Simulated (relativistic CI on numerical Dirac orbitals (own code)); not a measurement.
## Og⁶³⁺: computed level list

Method of calculation: Dirac-Coulomb-Breit CI, KLI orbitals optimised for each configuration, model QED, unscaled Slater integrals (own radial code, finite nucleus).

Configurations in the expansion (outside the closed core [Ar] 3d10): 4s²4p⁶4d¹⁰4f⁹, 4s²4p⁶4d⁹4f¹⁰, 4s²4p⁵4d¹⁰4f¹⁰, 4s²4p⁶4d¹⁰4f⁷5s², 4s4p⁶4d¹⁰4f¹⁰, 4p⁶4d¹⁰4f¹¹, 4p⁶4d¹⁰4f¹⁰5s, 4p⁶4d¹⁰4f⁹5s². Levels of other configurations are missing.

| No. | Configuration | Term | J | E (cm⁻¹) | % | Landé g | Lifetime (s) |
| --- | --- | --- | --- | --- | --- | --- | --- |
| 41 | 4s²4p⁶4d¹⁰4f⁹ | ²I° | 11/2 | 691915 | 30 | 1.051 | 6.00e-05 |
| 42 | 4s²4p⁶4d¹⁰4f⁹ | ²I° | 13/2 | 702424 | 46 | 1.055 | 9.55e-06 |
| 43 | 4s²4p⁶4d¹⁰4f⁹ | ²P° | 3/2 | 716828 | 26 | 1.179 | 5.88e-06 |
| 44 | 4s²4p⁶4d¹⁰4f⁹ | ²P° | 1/2 | 735083 | 58 | 0.406 | 8.04e-05 |
| 45 | 4s²4p⁶4d¹⁰4f⁹ | ²G° | 7/2 | 750129 | 47 | 0.993 | 1.14e-05 |
| 46 | 4s²4p⁶4d¹⁰4f⁹ | ²H° | 9/2 | 754218 | 44 | 1.001 | 8.31e-06 |
| 47 | 4s²4p⁶4d¹⁰4f⁹ | ⁶H° | 11/2 | 834041 | 55 | 1.160 | 2.40e-07 |
| 48 | 4s²4p⁶4d¹⁰4f⁹ | ⁴M° | 15/2 | 853183 | 26 | 1.067 | 3.10e-07 |
| 49 | 4s²4p⁶4d¹⁰4f⁹ | ⁶F° | 9/2 | 856188 | 36 | 1.228 | 2.91e-07 |
| 50 | 4s²4p⁶4d¹⁰4f⁹ | ⁶H° | 13/2 | 862930 | 37 | 1.100 | 3.17e-07 |
| 51 | 4s²4p⁶4d¹⁰4f⁹ | ⁶F° | 7/2 | 868199 | 33 | 1.090 | 2.52e-07 |
| 52 | 4s²4p⁶4d¹⁰4f⁹ | ²F° | 5/2 | 872553 | 54 | 0.851 | 5.11e-06 |
| 53 | 4s²4p⁶4d¹⁰4f⁹ | ⁴F° | 5/2 | 875398 | 31 | 1.003 | 2.61e-07 |
| 54 | 4s²4p⁶4d¹⁰4f⁹ | ⁴K° | 17/2 | 876176 | 43 | 1.061 | 5.17e-07 |
| 55 | 4s²4p⁶4d¹⁰4f⁹ | ⁴M° | 19/2 | 877948 | 70 | 1.051 | 6.09e-07 |
| 56 | 4s²4p⁶4d¹⁰4f⁹ | ⁶F° | 3/2 | 883223 | 48 | 1.114 | 2.98e-07 |
| 57 | 4s²4p⁶4d¹⁰4f⁹ | ²O° | 21/2 | 901501 | 43 | 1.036 | 8.50e-07 |
| 58 | 4s²4p⁶4d¹⁰4f⁹ | ⁴K° | 15/2 | 906999 | 46 | 1.055 | 5.00e-07 |
| 59 | 4s²4p⁶4d¹⁰4f⁹ | ⁴L° | 19/2 | 908828 | 37 | 1.049 | 7.64e-07 |
| 60 | 4s²4p⁶4d¹⁰4f⁹ | ⁴P° | 1/2 | 908860 | 72 | 1.783 | 3.67e-07 |
| 61 | 4s²4p⁶4d¹⁰4f⁹ | ⁶F° | 11/2 | 915458 | 26 | 1.154 | 3.87e-07 |
| 62 | 4s²4p⁶4d¹⁰4f⁹ | ⁴D° | 7/2 | 917623 | 30 | 1.367 | 5.18e-07 |
| 63 | 4s²4p⁶4d¹⁰4f⁹ | ⁴I° | 9/2 | 918049 | 29 | 1.023 | 4.07e-07 |
| 64 | 4s²4p⁶4d¹⁰4f⁹ | ⁶P° | 5/2 | 919352 | 23 | 1.123 | 3.32e-07 |
| 65 | 4s²4p⁶4d¹⁰4f⁹ | ⁴H° | 13/2 | 920943 | 27 | 1.034 | 5.23e-07 |
| 66 | 4s²4p⁶4d¹⁰4f⁹ | ²L° | 17/2 | 931034 | 43 | 1.020 | 1.13e-06 |
| 67 | 4s²4p⁶4d¹⁰4f⁹ | ⁴G° | 11/2 | 936956 | 25 | 1.035 | 4.39e-07 |
| 68 | 4s²4p⁶4d¹⁰4f⁹ | ²O° | 23/2 | 940855 | 100 | 1.031 | 7.24e-06 |
| 69 | 4s²4p⁶4d¹⁰4f⁹ | ⁶P° | 3/2 | 944062 | 42 | 1.528 | 3.78e-07 |
| 70 | 4s²4p⁶4d¹⁰4f⁹ | ⁴H° | 7/2 | 945986 | 34 | 0.955 | 4.32e-07 |
| 71 | 4s²4p⁶4d¹⁰4f⁹ | ⁴F° | 9/2 | 949222 | 33 | 1.063 | 5.96e-07 |
| 72 | 4s²4p⁶4d¹⁰4f⁹ | ⁴I° | 11/2 | 949815 | 30 | 1.008 | 6.79e-07 |
| 73 | 4s²4p⁶4d¹⁰4f⁹ | ⁴G° | 5/2 | 950753 | 34 | 0.921 | 5.16e-07 |
| 74 | 4s²4p⁶4d¹⁰4f⁹ | ²L° | 15/2 | 951493 | 32 | 1.030 | 6.68e-07 |
| 75 | 4s²4p⁶4d¹⁰4f⁹ | ⁴I° | 13/2 | 980411 | 33 | 1.055 | 8.70e-07 |
| 76 | 4s²4p⁶4d¹⁰4f⁹ | ²F° | 7/2 | 984325 | 31 | 1.044 | 6.29e-07 |
| 77 | 4s²4p⁶4d¹⁰4f⁹ | ⁴I° | 11/2 | 985322 | 27 | 1.009 | 4.35e-07 |
| 78 | 4s²4p⁶4d¹⁰4f⁹ | ²L° | 17/2 | 986370 | 59 | 1.062 | 2.08e-06 |
| 79 | 4s²4p⁶4d¹⁰4f⁹ | ⁴I° | 9/2 | 986586 | 25 | 0.980 | 4.60e-07 |
| 80 | 4s²4p⁶4d¹⁰4f⁹ | ⁴F° | 5/2 | 987386 | 24 | 1.051 | 4.28e-07 |
| 81 | 4s²4p⁶4d¹⁰4f⁹ | ⁴H° | 13/2 | 987776 | 51 | 1.096 | 7.38e-07 |
| 82 | 4s²4p⁶4d¹⁰4f⁹ | ²K° | 15/2 | 992659 | 34 | 1.049 | 1.00e-06 |
| 83 | 4s²4p⁶4d¹⁰4f⁹ | ²G° | 7/2 | 995221 | 44 | 0.943 | 1.07e-06 |
| 84 | 4s²4p⁶4d¹⁰4f⁹ | ²P° | 3/2 | 997493 | 35 | 1.000 | 5.49e-07 |
| 85 | 4s²4p⁶4d¹⁰4f⁹ | ²I° | 11/2 | 1000420 | 39 | 1.000 | 1.43e-06 |
| 86 | 4s²4p⁶4d¹⁰4f⁹ | ⁴H° | 9/2 | 1011072 | 25 | 1.063 | 5.71e-07 |
| 87 | 4s²4p⁶4d¹⁰4f⁹ | ⁴G° | 7/2 | 1020884 | 37 | 1.148 | 4.38e-07 |
| 88 | 4s²4p⁶4d¹⁰4f⁹ | ⁴K° | 13/2 | 1029931 | 40 | 1.007 | 7.82e-07 |
| 89 | 4s²4p⁶4d¹⁰4f⁹ | ²M° | 19/2 | 1041926 | 77 | 1.026 | 4.90e-06 |
| 90 | 4s²4p⁶4d¹⁰4f⁹ | ²M° | 17/2 | 1042853 | 55 | 1.024 | 1.01e-06 |
| 91 | 4s²4p⁶4d¹⁰4f⁹ | ⁴G° | 5/2 | 1043057 | 28 | 0.964 | 8.07e-07 |
| 92 | 4s²4p⁶4d¹⁰4f⁹ | ²I° | 11/2 | 1044010 | 32 | 1.041 | 8.85e-07 |
| 93 | 4s²4p⁶4d¹⁰4f⁹ | ⁴H° | 13/2 | 1044721 | 35 | 1.049 | 8.51e-07 |
| 94 | 4s²4p⁶4d¹⁰4f⁹ | ²H° | 9/2 | 1046123 | 60 | 0.980 | 1.24e-06 |
| 95 | 4s²4p⁶4d¹⁰4f⁹ | ²F° | 5/2 | 1054161 | 46 | 1.067 | 8.21e-07 |
| 96 | 4s²4p⁶4d¹⁰4f⁹ | ⁴H° | 7/2 | 1055520 | 27 | 1.105 | 3.80e-07 |
| 97 | 4s²4p⁶4d¹⁰4f⁹ | ⁴P° | 1/2 | 1065020 | 44 | 1.376 | 5.46e-07 |
| 98 | 4s²4p⁶4d¹⁰4f⁹ | ²K° | 15/2 | 1072304 | 62 | 1.060 | 1.59e-06 |
| 99 | 4s²4p⁶4d¹⁰4f⁹ | ²G° | 9/2 | 1079102 | 26 | 0.989 | 7.24e-07 |
| 100 | 4s²4p⁶4d¹⁰4f⁹ | ⁴F° | 3/2 | 1084085 | 38 | 1.050 | 3.46e-07 |
| 101 | 4s²4p⁶4d¹⁰4f⁹ | ²H° | 11/2 | 1086663 | 37 | 1.037 | 8.57e-07 |
| 102 | 4s²4p⁶4d¹⁰4f⁹ | ⁴D° | 1/2 | 1093159 | 40 | 0.691 | 6.37e-07 |
| 103 | 4s²4p⁶4d¹⁰4f⁹ | ⁴H° | 9/2 | 1093865 | 25 | 1.078 | 5.97e-07 |
| 104 | 4s²4p⁶4d¹⁰4f⁹ | ⁴D° | 3/2 | 1097831 | 40 | 0.963 | 9.52e-07 |
| 105 | 4s²4p⁶4d¹⁰4f⁹ | ²G° | 7/2 | 1106391 | 43 | 0.975 | 1.22e-06 |
| 106 | 4s²4p⁶4d¹⁰4f⁹ | ⁴D° | 5/2 | 1126654 | 33 | 1.119 | 3.51e-07 |
| 107 | 4s²4p⁶4d¹⁰4f⁹ | ⁴I° | 11/2 | 1129549 | 48 | 1.001 | 4.90e-07 |
| 108 | 4s²4p⁶4d¹⁰4f⁹ | ²I° | 13/2 | 1132785 | 57 | 1.015 | 1.92e-06 |
| 109 | 4s²4p⁶4d¹⁰4f⁹ | ⁴I° | 15/2 | 1132868 | 50 | 1.063 | 5.49e-07 |
| 110 | 4s²4p⁶4d¹⁰4f⁹ | ²G° | 7/2 | 1141249 | 34 | 0.950 | 6.33e-07 |

Energies count from the lowest computed level; ° marks odd parity; lifetimes are radiative, by E1, M1, E2, M2 decay to levels of this space only.

The mean weight of the leading LS term, summed over parents, in these 70 levels is 40 %, and that of the leading jj configuration (from the same eigenvectors) 97 %, so jj coupling describes them better and the LS labels are nominal.

At this charge energies of transitions that change n are usually good to better than 1 %, and those within a shell (Δn = 0) to a few per cent.

LS names give the leading component of a level, which can be under half, so a name can repeat, a term be missing and a line seem to break the LS rules.

Timing: the calculation behind this took 1.4 s of wall time on one thread (processor not recorded).
